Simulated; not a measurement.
Input (CAM-B3LYP/def2-TZVPD):

Input:
```yaml
crystal:
  periodic: [false, false, false]
  atoms:
    - {symbol: Ga, position_ang: [-0.00000000, -0.00000000, -0.40082716]}
    - {symbol: F, position_ang: [0.00000000, 0.00000000, 1.38062690]}
basis:
  gaussian:
    orbitals: def2-TZVPD
hamiltonian:
  xc: {name: CAM-B3LYP}
magnetization: {spin_polarized: true, initial_magnetization: 2}
output: {forces: true}
```

Output:

```
Functional definition: CAM-B3LYP
integrals: 0.03 GiB planned
607 factors; their error is unknown
integrals: 0.06 GiB planned
153 factors; integrals over basis functions are off by at most 1.2e-4 eV
mean field: 0.41 GiB planned
mean field evaluation 1: about -55093.5615 eV, gradient 2.8e1 eV
mean field evaluation 2: about -55087.3903 eV, gradient 5.5e1 eV
mean field evaluation 4: about -55096.0738 eV, gradient 2.3e0 eV
mean field evaluation 8: about -55096.0915 eV, gradient 3.2e-2 eV
mean field evaluation 16: about -55096.2221 eV, gradient 7.5e-5 eV
mean field -55096.22205806 eV, -2024.7488150731 hartree, gradient 7.5e-5 eV, S^2 2.002906; 0 other end points of the search recorded, 0 dependent functions left out
the calculation of the forces begins
reference -55096.22214931 eV, -2024.7488184263 hartree; 21, 19 occupied and 73, 75 virtual orbitals, 607 factors
Total energy: -55096.22214931 eV, -2024.7488184263 hartree
Atom 0 at    -0.000000    -0.000000    -0.400827 Å, force    -0.000000     0.000000     0.376312 eV/Å
Atom 1 at     0.000000     0.000000     1.380627 Å, force     0.000000    -0.000000    -0.376312 eV/Å
Dipole moment:    -0.000000     0.000000    -0.480209 e Å
```
